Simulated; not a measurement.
Reactions of `C[O][Y]([NH2])[Cl]`.

Calculated with an electronic-structure code (gas phase, PBE0-D4/def2-TZVP geometries, no zero-point term in ΔE). CCSD(T)/CBS adds triple-zeta CCSD(T) − MP2 to the extrapolated MP2 energy (def2 sets, frozen cores). This one scheme is used for every species. Functionals use def2-TZVPP. Elements past krypton have def2 core potentials. For Mg, Y outer-core shells are correlated without core-valence functions, which leaves a few kJ/mol of doubt a bond. Each species was taken in one conformer, which may not be the lowest.

| reaction | ωB97M-V (kJ/mol) | MP2/CBS(def2) (kJ/mol) | PBE0-D4 (kJ/mol) |
| --- | --- | --- | --- |
| `C[O][Y]([NH2])[Cl]` + NH₃ → `[NH2][Y]([NH2])[Cl]` + CH₃OH | 84 | 87 | 82 |
| `C[O][Y]([NH2])[Cl]` + NH₃ → `C[O][Y]([NH2])[NH2]` + HCl | 150 | 151 | 151 |
| `C[O][Y]([NH2])[Cl]` + CH₃OH → `C[O][Y]([Cl])[O]C` + NH₃ | -81 | -84 | -79 |
| `C[O][Y]([NH2])[Cl]` + H–F → `[NH2][Y]([F])[Cl]` + CH₃OH | -53 | -41 | -51 |
| `C[O][Y]([NH2])[Cl]` + HCl → `[NH2][Y]([Cl])[Cl]` + CH₃OH | -52 | -50 | -55 |
| `C[O][Y]([NH2])[Cl]` + `C[O][Mg][OH]` → `C[O][Y]([Cl])[O]C` + `[NH2][Mg][OH]` | -21 | -20 | -20 |
| `C[O][Y]([NH2])[Cl]` + CH₃OH → `C[O][Y]([NH2])[O]C` + HCl | 66 | 65 | 69 |

Task: Give the CCSD(T)/CBS values in the same order. (Best estimate.)

Result: The calculation gave: 85, 149, -82, -45, -51, -19, 65 kJ/mol.

Largest T1 diagnostic: 0.014, for `C[O][Y]([NH2])[O]C`.

Wall times of runs on species here: PBE0-D4/def2-TZVP vibrational analysis (12 runs), 1.2 s to 9.1 min each. They ran on 2 to 4 threads of various AMD EPYC and Arm Neoverse processors (where recorded), plus one NVIDIA H100 GPU for one of the runs. Some shared hosts and GPUs; development build.
